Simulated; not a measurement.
Final energies of Pt(CO) in kcal/mol relative to the state "singlet", each level at its own relaxed geometry (unnamed code in def2-TZVP with def2 ECPs; correlated levels with the program's default frozen cores; open shells unrestricted; singlets unrestricted at r2SCANh, unrestricted at CAM-B3LYP, restricted at MP2). A star marks a level that ends at another structure (bonds, symmetry or shape) than MP2. An optimiser finds the nearest stationary point, so a lower structure may exist.

The multiplicity alone is fixed; the levels may sit in different spatial states of the open shells.

MP2 started from a stationary point reached with r2SCANh/def2-TZVP with def2 ECPs, and so inherits that basin.

The structure taken as zero, at frozen-core MP2/def2-TZVP with def2 ECPs:

```xyz
3

Pt    -0.0116     0.0057    -1.5374
C      0.0014    -0.0006     0.1883
O      0.0102    -0.0049     1.3490
```
Charge 0, spin multiplicity 1.

| state | ends at MP2 as | r2SCANh | CAM-B3LYP | MP2 |
|---|---|---|---|---|
| singlet | bonds of the start (C∞v) | 0.0 | 0.0 | 0.0 |
| triplet | bonds of the start (C∞v) | 45.8* | 43.2* | 59.4 |

* triplet, r2SCANh: same bonds (Cs); against MP2: C–Pt 1.91 against 1.86 Å; sorted bond angles differing by up to 26°, perhaps another electronic state.
* triplet, CAM-B3LYP: same bonds (Cs); against MP2: C–Pt 1.95 against 1.86 Å; sorted bond angles differing by up to 20°, perhaps another electronic state.

Spin–orbit coupling is left out, which matters for heavy atoms.
